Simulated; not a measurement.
Reactions of `O[Si](O)(F)Cl`.

Computed with an electronic-structure code on PBE0-D4/def2-TZVP structures; ΔE is electronic, products minus reactants. CCSD(T)/CBS is the MP2 limit (def2-TZVPP, def2-QZVPP) plus CCSD(T) − MP2 in def2-TZVPP, frozen cores. Small cases extrapolate CCSD(T) itself. Functionals use def2-TZVPP. Open shells (•) are unrestricted, without spin–orbit coupling. Spin–orbit coupling would lower the free atoms: a little for Cl, F, O, Si. For Br, Ga, Ge outer-core shells are correlated without core-valence functions, so the limit isn't a true one: a few kJ/mol of doubt a bond, and 10 to 20 or more in all where bonds break to atoms. Scalar relativity is left out up to krypton. One conformer a species, not always the lowest.

```
                                                                     reaction  CCSD(T)/CBS(def2) (kcal/mol)
                            `O[Si](O)(F)Cl` + CH₃NH₂ → `CN[Si](O)(F)Cl` + H₂O                             ?
                                         `O[Si](O)(F)Cl` → F• + `O[Si](O)Cl`•                         164.9
`O[Si](O)(F)Cl` + `[BH2][Ga]([OH])[F]` → `B[Si](O)(O)F` + `[OH][Ga]([F])[Cl]`                           6.7
                   `O[Si](O)(F)Cl` + `N[SiH2]F` → `O[Si](O)(F)N[SiH2]F` + HCl                           4.7
                               `O[Si](O)(F)Cl` → Cl• + F• + 2 H• + 2 O• + Si•                         695.1
                    `O[Si](O)(F)Cl` + `O[SiH3]` → `O[Si](F)(Cl)O[SiH3]` + H₂O                             ?
              `O[Si](O)(F)Cl` + `[Cl][GeH3]` → `O[Si](O)(Cl)[GeH2][Cl]` + H–F                          32.7
       `O[Si](O)(F)Cl` + `[F][GeH2][Br]` → `O[Si](F)(Cl)Br` + `[OH][GeH2][F]`                          15.7
                                         `O[Si](O)(F)Cl` → Cl• + `O[Si](O)F`•                             ?
                                `O[Si](O)(F)Cl` + NH₃ → `N[Si](O)(F)Cl` + H₂O                           9.2
```

**Question.** Fill in the missing values. (An estimate is asked.)

**Answer.** The calculation gave: `O[Si](O)(F)Cl` + CH₃NH₂ → `CN[Si](O)(F)Cl` + H₂O: +8.4 kcal/mol; `O[Si](O)(F)Cl` + `O[SiH3]` → `O[Si](F)(Cl)O[SiH3]` + H₂O: -5.2 kcal/mol; `O[Si](O)(F)Cl` → Cl• + `O[Si](O)F`•: +121.0 kcal/mol.

Largest T1 diagnostic: 0.014, for `[BH2][Ga]([OH])[F]`.

Extrapolated directly: `O[Si](O)(F)Cl` → Cl• + F• + 2 H• + 2 O• + Si•.

Wall-clock times of runs on species here (2 to 12 atoms): CCSD(T)/def2-QZVPP single point (6 runs), 0.75 to 14 s each on 2 threads, plus one NVIDIA H100 GPU for 2 of the runs; CCSD(T)/def2-TZVPP single point (22 runs), 0.25 s to 4.9 min each on 2 to 4 threads, plus one NVIDIA H100 GPU for 5 of the runs; MP2/def2-QZVPP single point (16 runs), 2.7 to 23 s each on 2 to 4 threads, plus one NVIDIA H100 GPU for 3 of the runs; PBE0-D4/def2-TZVP vibrational analysis (17 runs), 0.8 s to 2.1 min each on 2 to 4 threads. They ran on various AMD EPYC and Arm Neoverse processors (where recorded). Some hosts and some GPUs were shared with other jobs. The program was a development build.
